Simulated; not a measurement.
Calculated with an electronic-structure code (gas phase, PBE0-D4/def2-TZVP geometries, no zero-point term in ΔE). CBS: MP2 limit from def2 TZ/QZ plus the TZ coupled-cluster correction, frozen cores. This one scheme is used for every species. Functionals use def2-TZVPP. B3LYP here is the variant with VWN-RPA as its local correlation; programs differ in this. One conformer a species, not always the lowest.

Reaction (formal exchange of groups at the Si–C bond): `Cl[SiH2]C1BN1` + CH₄ → `[SiH3]Cl` + `CC1BN1`

```
             level  ΔE (kcal/mol)  difference from CCSD(T)/CBS
         r2SCAN-D4           11.6                          0.6
           PBE0-D4           10.9                         -0.1
          B3LYP-D4           11.3                          0.3
           ωB97M-V           11.2                          0.2
            r2SCAN           11.4                          0.4
              PBE0           10.2                         -0.8
             B3LYP           10.1                         -0.9
    MP2/def2-TZVPP           11.4                          0.4
SCS-MP2/def2-TZVPP           10.4                         -0.6
   CCSD/def2-TZVPP           10.1                         -0.9
CCSD(T)/def2-TZVPP           10.6                         -0.4
     HF/def2-QZVPP            8.8                         -2.2
SCS-MP2/def2-QZVPP           10.7                         -0.3
      HF/CBS(def2)            8.8                         -2.2
     MP2/CBS(def2)           11.8                          0.8
    CCSD/CBS(def2)           10.6                         -0.4
       CCSD(T)/CBS           11.0                            0
```

Largest T1 diagnostic among the species: 0.013.

The D4 term adds +1.2 kcal/mol with B3LYP and +0.7 kcal/mol with PBE0; it sums over pairs of atoms, weighted by their polarisabilities, and B3LYP, whose exchange is more repulsive, gets the larger term. In def2-TZVPP, CCSD(T) changes the Hartree–Fock value by +1.7 kcal/mol (the triples alone add +0.4 kcal/mol) and MP2 changes it by +2.5 kcal/mol.

CCSD(T)/CBS has its own doubt, a few kJ/mol and more with outer-core shells, so smaller differences from it don't rank the levels.

Wall-clock times of runs on species here (5 to 10 atoms): PBE0-D4/def2-TZVPP single point (4 runs), 0.25 to 2.8 s each on 2 to 4 threads; r2SCAN-D4/def2-TZVPP single point (4 runs), 0.6 to 5.5 s each on 2 to 4 threads; wB97M-V/def2-TZVPP single point (4 runs), 0.9 to 12 s each on 2 to 4 threads; PBE0-D4/def2-TZVP relaxation (4 runs), 0.85 to 29 s each on 2 to 4 threads; CCSD(T)/def2-QZVPP single point (2 runs), 4.8 to 24 s each on 2 threads; MP2/def2-QZVPP single point (2 runs), 11 to 25 s each on 2 to 4 threads. They ran on Arm Neoverse V1 or Intel Xeon 6975P-C (where recorded). Some hosts were shared with other jobs. The program was a development build.
